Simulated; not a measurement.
La2+, 55 electrons, occupied as [Xe] 5d1.

All-electron calculation, scalar-relativistic Kohn-Sham, revPBE, spin-polarised, spherical densities, point nucleus; open shells are filled with parallel spins first (spin-orbit coupling, left out, can overturn this in heavy ions). Program: a radial shooting solver on a logarithmic mesh with Libxc functionals.

Energy parts (hartree):
| part | energy |
|---|---|
| total | -8492.9432 |
| kinetic | 8984.0596 |
| electron-nucleus | -20527.8052 |
| Hartree | 3253.8844 |
| exchange-correlation | -203.0820 |

Orbitals (lengths in bohr, moments of r in powers of bohr; r(max) is where P^2 peaks):
| orbital | occ. | eigenvalue (hartree) | r(max) | <r> |
|---|---|---|---|---|
| 1s down | 1 | -1424.647 | 0.01607 | 0.02507 |
| 1s up | 1 | -1424.647 | 0.01607 | 0.02507 |
| 2s up | 1 | -227.1829 | 0.09093 | 0.1074 |
| 2s down | 1 | -227.1817 | 0.09093 | 0.1074 |
| 2p up | 3 | -203.6404 | 0.07313 | 0.09425 |
| 2p down | 3 | -203.6395 | 0.07313 | 0.09425 |
| 3s up | 1 | -48.96008 | 0.2604 | 0.2851 |
| 3s down | 1 | -48.95958 | 0.2604 | 0.2851 |
| 3p up | 3 | -41.44433 | 0.2548 | 0.2832 |
| 3p down | 3 | -41.44375 | 0.2548 | 0.2832 |
| 3d up | 5 | -30.65580 | 0.2101 | 0.2599 |
| 3d down | 5 | -30.65482 | 0.2101 | 0.2599 |
| 4s up | 1 | -10.26077 | 0.6083 | 0.6541 |
| 4s down | 1 | -10.25898 | 0.6083 | 0.6541 |
| 4p up | 3 | -7.81699 | 0.6354 | 0.6929 |
| 4p down | 3 | -7.81545 | 0.6354 | 0.6930 |
| 4d up | 5 | -4.28188 | 0.6717 | 0.7673 |
| 4d down | 5 | -4.28045 | 0.6717 | 0.7672 |
| 5s up | 1 | -1.89744 | 1.412 | 1.558 |
| 5s down | 1 | -1.88352 | 1.408 | 1.551 |
| 5p up | 3 | -1.29076 | 1.590 | 1.793 |
| 5p down | 3 | -1.27101 | 1.583 | 1.783 |
| 4f up | 0 | -0.62320 | 0.7434 | 1.160 |
| 4f down | 0 | -0.61661 | 0.7426 | 1.146 |
| 5d up | 1 | -0.54941 | 2.131 | 2.577 |
| 5d down | 0 | -0.52349 | 2.117 | 2.584 |
| 6s up | 0 | -0.50101 | 3.433 | 3.778 |
| 6s down | 0 | -0.48054 | 3.455 | 3.753 |

The highest occupied level is 5d up at -14.950 eV. The configuration is held as typed, so some empty levels lie below it. The density falls to 0.001 e/bohr^3 at r = 3.91 bohr. Summed over all electrons, <r^2> = 47.43 bohr^2, which gives a Langevin (diamagnetic) susceptibility term of -37.6 x 10^-6 cm^3/mol. Spin moment in Bohr magnetons: 1.

Timing: the calculation behind this needed 0.35 s on one thread (processor not recorded).
